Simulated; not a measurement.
Results of a calculation; reference values are marked as such.
Question: Spin polarisation of the 3d9 shell in Zn3+. Start: [Ar] 3d(up 4.5, down 4.5); electrons of 3d are moved from spin down to spin up, other shells keep equal spins. Level of theory: scalar-relativistic Kohn-Sham, PBE, spin-polarised, spherical densities, point nucleus (a radial shooting solver on a logarithmic mesh with Libxc functionals). Estimate the energy gained and the exchange splitting at a moment of 1 Bohr magnetons.

Answer: At moment 1 the spin-polarisation energy is -0.293 eV and the 3d exchange splitting 1.172 eV, that is 1.172 eV per Bohr magneton; E = -I m^2/4 would give I = 1.172 eV.

Two timed runs behind this took 0.16 s of wall time each, on one thread (processor not recorded).
